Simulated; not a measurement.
Consider the ligand exchange at the Sn–C bond: `N[CH](F)[SnH3]` + `O[SiH3]` → `[SiH3][O][SnH3]` + `NCF`.

Calculated with an electronic-structure code (gas phase, PBE0-D4/def2-TZVP geometries, no zero-point term in ΔE). CCSD(T)/CBS adds triple-zeta CCSD(T) − MP2 to the extrapolated MP2 energy (def2 sets, frozen cores). Functionals use def2-TZVPP. Elements past krypton have def2 core potentials. For Sn outer-core shells are correlated without core-valence functions, which leaves a few kJ/mol of doubt a bond. One conformer a species, not always the lowest.

| level | ΔE (kJ/mol) |
| --- | --- |
| PBE-D4 | -63.6 |
| ωB97M-V | -72.9 |

Q: What does CCSD(T)/CBS give? (An estimate is asked.)

A: The calculation gave: -77.3 kJ/mol. The listed levels differ from it by 13.7, 4.4 kJ/mol.

Largest T1 diagnostic among the species: 0.013.

In def2-TZVPP, CCSD(T) changes the Hartree–Fock value by +25.6 kJ/mol (the triples alone add +2.7 kJ/mol) and MP2 changes it by +25.2 kJ/mol. From PBE to PBE0 (25 % exact exchange), in def2-TZVPP and without D4, ΔE moves by −5.8 kJ/mol.

CCSD(T)/CBS has its own doubt, a few kJ/mol and more with outer-core shells, so smaller differences from it don't rank the levels.

Wall times of runs on species here (6 to 10 atoms): PBE-D4/def2-TZVPP single point (4 runs), 1.1 to 2.5 s each; CCSD(T)/def2-TZVPP single point (4 runs), 5.5 s to 2.4 min each. They ran on 2 to 4 threads of Arm Neoverse V2 (where recorded). Some hosts were shared, and the program was a development build.
